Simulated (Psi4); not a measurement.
CHO₃, charge +1, singlet, geometry from GFN2-xTB of the parent state (a state made from the parent by changing its charge); Psi4 with B3LYP/6-31G**.

Here is a job for Psi4.
```
memory 2 GB

molecule mol {
1 1
  O     1.133934   -0.595474    0.060069
  C    -0.172049    0.046248   -0.010546
  O    -0.117490    1.273465    0.033117
  O    -1.108087   -0.728969   -0.101257
  H     1.765446    0.130336    0.127853
}

set basis 6-31g**
set reference rks

energy('b3lyp')
print_variables()
```

Predict the main parts of the log of this Psi4 run.


```
   => Loading Basis Set <=

    Name: 6-31G**
    Role: ORBITAL
    Keyword: BASIS

         ---------------------------------------------------------
                                   SCF
               by Justin Turney, Rob Parrish, Andy Simmonett
                          and Daniel G. A. Smith
                              RKS Reference
         ---------------------------------------------------------

  ==> Geometry <==

    Molecular point group: c1
    Full point group: C1

    Geometry (in Angstrom), charge = 1, multiplicity = 1:

       Center              X                  Y                   Z               Mass
    ------------   -----------------  -----------------  -----------------  -----------------
         O            1.162644862987    -0.593358055772     0.062147835248    15.994914619570
         C           -0.143338137013     0.048363944228    -0.008467164752    12.000000000000
         O           -0.088779137013     1.275580944228     0.035195835248    15.994914619570
         O           -1.079376137013    -0.726853055772    -0.099178164752    15.994914619570
         H            1.794156862987     0.132451944228     0.129931835248     1.007825032230

  Running in c1 symmetry.

  Rotational constants: A =      0.41940  B =      0.38236  C =      0.20001 [cm^-1]
  Rotational constants: A =  12573.36626  B =  11462.94425  C =   5996.25289 [MHz]
  Nuclear repulsion =  113.519557690566401

  Charge       = 1
  Multiplicity = 1
  Electrons    = 30
  Nalpha       = 15
  Nbeta        = 15

  ==> Algorithm <==

  SCF Algorithm Type is DF.
  DIIS enabled.
  MOM disabled.
  Fractional occupation disabled.
  Guess Type is SAD.
  Energy threshold   = 1.00e-06
  Density threshold  = 1.00e-06
  Integral threshold = 1.00e-12

  ==> Primary Basis <==

  Basis Set: 6-31G**
    Blend: 6-31G**
    Number of shells: 27
    Number of basis functions: 65
    Number of Cartesian functions: 65
    Spherical Harmonics?: false
    Max angular momentum: 2

  ==> DFT Potential <==

   => LibXC <=

    Version 7.1.2
    S. Lehtola, C. Steigemann, M. J. T. Oliveira, and M. A. L. Marques,  SoftwareX 7, 1–5 (2018) (10.1016/j.softx.2017.11.002)

   => Composite Functional: B3LYP <=

    B3LYP Hyb-GGA Exchange-Correlation Functional

    P. J. Stephens, F. J. Devlin, C. F. Chabalowski, and M. J. Frisch,  J. Phys. Chem. 98, 11623 (1994) (10.1021/j100096a001)

    Deriv               =              1
    GGA                 =           TRUE
    Meta                =          FALSE

    Exchange Hybrid     =           TRUE
    MP2 Hybrid          =          FALSE

   => Exchange Functionals <=

    0.0800   Slater exchange
    0.7200         Becke 88

   => Exact (HF) Exchange <=

    0.2000               HF

   => Correlation Functionals <=

    0.1900   Vosko, Wilk & Nusair (VWN5_RPA)
    0.8100   Lee, Yang & Parr

   => LibXC Density Thresholds  <==

    XC_HYB_GGA_XC_B3LYP:  1.00E-15

   => Molecular Quadrature <=

    Radial Scheme          =       TREUTLER
    Pruning Scheme         =           NONE
    Nuclear Scheme         =       TREUTLER

    Blocking Scheme        =         OCTREE
    BS radius alpha        =              1
    Pruning alpha          =              1
    Radial Points          =             75
    Spherical Points       =            302
    Total Points           =         107114
    Total Blocks           =            871
    Max Points             =            256
    Max Functions          =             64
    Weights Tolerance      =       1.00E-15

   => Loading Basis Set <=

    Name: (6-31G** AUX)
    Role: JKFIT
    Keyword: DF_BASIS_SCF

  ==> Integral Setup <==

  SCF_SUBTYPE=INCORE selected. In-core MEM_DF algorithm will be used.
  Using in-core AOs.

  ==> MemDFJK: Density-Fitted J/K Matrices <==

    J tasked:                   Yes
    K tasked:                   Yes
    wK tasked:                   No
    Algorithm:                 Core
    Schwarz Cutoff:           1E-12
    Mask sparsity (%):       0.2840
    Fitting Condition:        1E-10

   => Auxiliary Basis Set <=

  Basis Set: (6-31G** AUX)
    Blend: CC-PVDZ-JKFIT
    Number of shells: 105
    Number of basis functions: 349
    Number of Cartesian functions: 349
    Spherical Harmonics?: false
    Max angular momentum: 3

  Minimum eigenvalue in the overlap matrix is 3.9628677777E-03.
  Reciprocal condition number of the overlap matrix is 6.3165584121E-04.
    Using symmetric orthogonalization.

  ==> Pre-Iterations <==

  SCF Guess: Superposition of Atomic Densities via on-the-fly atomic UHF (no occupation information).

   -------------------------
    Irrep   Nso     Nmo
   -------------------------
     A         65      65
   -------------------------
    Total      65      65
   -------------------------

  ==> Iterations <==

                           Total Energy        Delta E     RMS |[F,P]|

   @DF-RKS iter SAD:  -263.84711489487768   -2.63847e+02   0.00000e+00
   @DF-RKS iter   1:  -263.66834441470235    1.78770e-01   8.99475e-03 ADIIS/DIIS
   @DF-RKS iter   2:  -262.18582654847421    1.48252e+00   2.79618e-02 ADIIS/DIIS
   @DF-RKS iter   3:  -263.47755332701996   -1.29173e+00   1.27614e-02 ADIIS/DIIS
   @DF-RKS iter   4:  -263.58209387585737   -1.04541e-01   1.05412e-02 ADIIS/DIIS
   @DF-RKS iter   5:  -263.78756027931871   -2.05466e-01   3.13809e-03 ADIIS/DIIS
   @DF-RKS iter   6:  -263.80245260808209   -1.48923e-02   1.25141e-03 ADIIS/DIIS
   @DF-RKS iter   7:  -263.80385480099983   -1.40219e-03   8.84164e-04 ADIIS/DIIS
   @DF-RKS iter   8:  -263.80519405568441   -1.33925e-03   2.08346e-04 ADIIS/DIIS
   @DF-RKS iter   9:  -263.80527955713734   -8.55015e-05   2.03209e-05 DIIS
   @DF-RKS iter  10:  -263.80527963673711   -7.95998e-08   1.97632e-05 DIIS
   @DF-RKS iter  11:  -263.80528022179743   -5.85060e-07   7.91827e-06 DIIS
   @DF-RKS iter  12:  -263.80528032696736   -1.05170e-07   1.89643e-06 DIIS
   @DF-RKS iter  13:  -263.80528033335469   -6.38732e-09   2.00968e-07 DIIS
  Energy and wave function converged.

  ==> Post-Iterations <==

   Electrons on quadrature grid:
      Ntotal   =   29.9999988443 ; deviation = -1.156e-06

    Orbital Energies [Eh]
    ---------------------

    Doubly Occupied:

       1A    -19.640315     2A    -19.606655     3A    -19.546934
       4A    -10.741764     5A     -1.521197     6A     -1.428766
       7A     -1.361336     8A     -0.939020     9A     -0.886512
      10A     -0.849843    11A     -0.841922    12A     -0.772228
      13A     -0.703830    14A     -0.680290    15A     -0.662688

    Virtual:

      16A     -0.622032    17A     -0.311200    18A     -0.189908
      19A     -0.142479    20A     -0.044213    21A      0.084841
      22A      0.220165    23A      0.220595    24A      0.276754
      25A      0.287540    26A      0.476212    27A      0.513757
      28A      0.528792    29A      0.586356    30A      0.599198
      31A      0.612395    32A      0.676164    33A      0.729931
      34A      0.745808    35A      0.764178    36A      0.990055
      37A      0.996356    38A      1.036122    39A      1.215114
      40A      1.250114    41A      1.259672    42A      1.353384
      43A      1.398010    44A      1.405623    45A      1.433712
      46A      1.481795    47A      1.509760    48A      1.543180
      49A      1.758839    50A      1.767859    51A      2.059263
      52A      2.110650    53A      2.194250    54A      2.247463
      55A      2.268727    56A      2.427243    57A      2.482581
      58A      2.532027    59A      2.730592    60A      2.763482
      61A      3.126123    62A      3.420943    63A      3.586856
      64A      3.830609    65A      3.891815

    Final Occupation by Irrep:
              A
    DOCC [    15 ]
    NA   [    15 ]
    NB   [    15 ]

  @DF-RKS Final Energy:  -263.80528033335469

   => Energetics <=

    Nuclear Repulsion Energy =            113.5195576905664012
    One-Electron Energy =                -576.2819264623684603
    Two-Electron Energy =                 224.0115609280620959
    DFT Exchange-Correlation Energy =     -25.0544724896147102
    Empirical Dispersion Energy =           0.0000000000000000
    VV10 Nonlocal Energy =                  0.0000000000000000
    Total Energy =                       -263.8052803333546876

Computation Completed

Properties will be evaluated at   0.000000,   0.000000,   0.000000 [a0]

Properties computed using the SCF density matrix

 Multipole Moments:

 ------------------------------------------------------------------------------------
     Multipole            Electronic (a.u.)      Nuclear  (a.u.)        Total (a.u.)
 ------------------------------------------------------------------------------------

 L = 1.  Multiply by 2.5417464519 to convert [e a0] to [Debye]
 Dipole X            :         -1.0101557            1.6819408            0.6717852
 Dipole Y            :          0.3555309            0.1239552            0.4794861
 Dipole Z            :         -0.0591925            0.1217983            0.0626059
 Magnitude           :                                                    0.8277208

 ------------------------------------------------------------------------------------

  Variable Map:
  ----------------------------------------------------------------------------
  "CURRENT ENERGY"              =>    -263.805280333355
  "CURRENT REFERENCE ENERGY"    =>    -263.805280333355
  "DD SOLVATION ENERGY"         =>       0.000000000000
  "DFT FUNCTIONAL TOTAL ENERGY" =>    -263.805280333355
  "DFT TOTAL ENERGY"            =>    -263.805280333355
  "DFT VV10 ENERGY"             =>       0.000000000000
  "DFT XC ENERGY"               =>     -25.054472489615
  "GRID ELECTRONS ALPHA"        =>      14.999999422127
  "GRID ELECTRONS BETA"         =>      14.999999422127
  "GRID ELECTRONS TOTAL"        =>      29.999998844255
  "NUCLEAR REPULSION ENERGY"    =>     113.519557690566
  "ONE-ELECTRON ENERGY"         =>    -576.281926462368
  "PCM POLARIZATION ENERGY"     =>       0.000000000000
  "PE ENERGY"                   =>       0.000000000000
  "SCF ITERATION ENERGY"        =>    -263.805280333355
  "SCF ITERATIONS"              =>      13.000000000000
  "SCF TOTAL ENERGY"            =>    -263.805280333355
  "TWO-ELECTRON ENERGY"         =>     224.011560928062
  "XC GRID RADIAL POINTS"       =>      75.000000000000
  "XC GRID SPHERICAL POINTS"    =>     302.000000000000
  "XC GRID TOTAL POINTS"        =>  107114.000000000000

  Array Variable Map:
  ----------------------------------------------------------------------------
  "CURRENT DIPOLE"              =>       0.671785161583 ... 0.062605852982 1 by 3
  "SCF DIPOLE"                  =>       0.671785161583 ... 0.062605852982 1 by 3
  "SCF TOTAL ENERGIES"          =>    -263.847114894878 ... -263.805280333355 1 by 14
```
